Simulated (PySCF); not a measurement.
Structure elucidation problem

The spectra below were simulated for a compound C3H13ClSi4.

$^{1}$H NMR (400 MHz, computed): δ 6.18 (br s, 1H), 5.63 (br s, 1H), 4.37 (s, 2H), 4.32 (d, 2H), 3.55 (m, 6H), 3.52 (m, 1H).

$^{13}$C{$^{1}$H} NMR (computed): δ 153.4, 135.2, 59.5.

- coordinates at the GFN2-xTB level
- shielding tensors at PBE0/pcSseg-1 (GIAO)
- run in PySCF 2.14.0 with density-fitted response routines
- one averaged value for each set of equivalent atoms, non-relativistic Hamiltonian, a single conformation, isolated molecule

δ = σ(ref) − σ, references computed at the same level: $^{1}$H, $^{13}$C vs TMS.

Question: Which candidate is it?
A. C=C(C)[Si]([SiH3])([SiH3])[SiH2]Cl
B. CC(C)[Si]1(Cl)[SiH2][SiH2][SiH2]1
C. C=C(CCl)[SiH2][SiH]([SiH3])[SiH3]

Answer: C. 

The formula gives 1 degree of unsaturation (no ring in the answer). 3 carbon signals for 3 carbons: no two carbons are equivalent. Carbon types of the structure: 1 × C, 2 × CH2, leaving 9 H on heteroatoms. δC 153.4: fully substituted alkene carbon; as expected for a trigonal carbon in a double bond. δC 135.2: terminal =CH2 carbon; an sp2 carbon of a C=C bond. δC 59.5: allylic sp3 CH2 bonded to Cl; the inductive effect lowers its shielding. δH 6.18, 5.63: hydrogen on a terminal =CH2 carbon; attached to an sp2 carbon and in the plane of the double bond. δH 4.37: hydrogen on an allylic sp3 CH2 bonded to Cl; its carbon carries Cl, which withdraws density.

The others: C=C(C)[Si]([SiH3])([SiH3])[SiH2]Cl would give 5 signals for carbon-bound and other non-exchanging H, not 6; CC(C)[Si]1(Cl)[SiH2][SiH2][SiH2]1 would give 2 carbon signals, not 3.

Carbons that carry Cl, above all several Cl atoms, come out too deshielded, partly because spin–orbit coupling is missing. Shifts are as computed. Against solution values, carbons near 30 ppm lie about +3 ppm off and those near 130 ppm about +5 ppm; carbons on Cl a further +6 ppm. Of 1211 compounds with measured shifts, 218 miss one by over three times the rms of a fit or turn the order of signals round; such compounds aren't used in these exercises. No couplings were computed; multiplicities are counted from neighbouring protons, with m where these are inequivalent, close in shift, in a saturated or five-membered ring or joined by F or P, and br s for small geminal =CH2 splittings.

Run times: 3 timed runs behind this (PBE0/pcSseg-1 NMR shielding; inputs of 21 atoms) took 41 to 51 s of wall time each, on one thread of Intel Xeon 6975P-C. The hosts were shared with other jobs.
